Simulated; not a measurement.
Reactions of `CCCC#N`.

Program: an electronic-structure code. Geometries: PBE0-D4/def2-TZVP. ΔE: electronic, gas phase. CCSD(T)/CBS is the MP2 limit (def2-TZVPP, def2-QZVPP) plus CCSD(T) − MP2 in def2-TZVPP, frozen cores. This one scheme is used for every species. DFT in def2-TZVPP. For As outer-core shells are correlated without core-valence functions, which leaves a few kJ/mol of doubt a bond. Scalar relativity is left out up to krypton. Each species was taken in one conformer, which may not be the lowest.

```
                                                  reaction  ωB97X-V (kJ/mol)  B2PLYP (kJ/mol)  ωB97M-V (kJ/mol)  r2SCAN-D4 (kJ/mol)
                                     `CCCC#N` → `CC(C)C#N`                -3               -2                -3                  -2
                                     `CCCC#N` → `CCC1=NC1`               154              170               160                 151
                         `CCCC#N` + H₂O → `N#CO` + propane                77               78                80                  72
                   `CCCC#N` + ethanol → `CCOCC#N` + ethane                47               49                49                  48
                   `CCCC#N` + `BB` → `BBCC` + acetonitrile               -36              -38               -38                 -41
`CCCC#N` + `[SiH3][AsH2]` → `CC[AsH][SiH3]` + acetonitrile                -3               -6                -4                  -6
               `CCCC#N` + `COC=O` → `COC(=O)CC#N` + ethane                -7               -6                -7                 -10
```

(1) Give the CCSD(T)/CBS values in the same order. (Estimate.)

Largest T1 diagnostic: 0.015, for `COC=O`.

## Answers

(1) The calculation gave: -3, 166, 91, 53, -36, -6, -4 kJ/mol.

Wall-clock times of runs on species here (3 to 13 atoms): PBE0-D4/def2-TZVPP single point (16 runs), 0.2 to 11 s each on 2 to 4 threads, plus one NVIDIA H100 GPU for 2 of the runs; PBE0-D4/def2-TZVP vibrational analysis (15 runs), 0.8 s to 3.4 min each on 2 to 4 threads, plus one NVIDIA H100 GPU for one of the runs. They ran on various AMD EPYC, Arm Neoverse and Intel Xeon processors (where recorded). Some hosts and some GPUs were shared, and the program was a development build.
